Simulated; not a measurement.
The numbers below are computed, except where a source is named.
Kinetic energies: the exact non-interacting value of the Kohn-Sham orbitals and orbital-free approximations, in hartree. Species: Am [Rn] 5f7 7s2; Al3+ [Ne]; Yb [Xe] 4f14 6s2. Code: a radial shooting solver on a logarithmic mesh with Libxc functionals. Model: non-relativistic Kohn-Sham, PBE, spin-polarised, spherical densities, point nucleus. Every spin shell is full or empty, so the densities are truly spherical. Functionals are evaluated on that one density, not self-consistently.

[
 {"functional": "exact", "Am": "27694.9", "Al3+": "239.918", "Yb": "13391.6"},
 {"functional": "Thomas-Fermi", "Am": "26490", "Al3+": "221.49", "Yb": "12737"},
 {"functional": "TF + vW", "Am": "35742", "Al3+": "378.21", "Yb": "17703"},
 {"functional": "TF + vW/9", "Am": "27518", "Al3+": "238.90", "Yb": "13288"},
 {"functional": "TF + vW/5", "Am": "28340", "Al3+": "252.83", "Yb": "13730"},
 {"functional": "LC94", "Am": "27707", "Al3+": "240.38", "Yb": "13385"},
 {"functional": "APBEK", "Am": "27712", "Al3+": "240.68", "Yb": "13389"},
 {"functional": "Perdew 92", "Am": "27520", "Al3+": "238.93", "Yb": "13289"},
 {"functional": "Thakkar", "Am": "27470", "Al3+": "240.06", "Yb": "13284"},
 {"functional": "DePristo-Kress", "Am": "27643", "Al3+": "240.22", "Yb": "13357"},
 {"functional": "Ernzerhof", "Am": "27570", "Al3+": "240.90", "Yb": "13319"}
]

Timing: 3 timed runs behind this needed 0.27 to 0.72 s of wall time each, on one thread (processor not recorded).
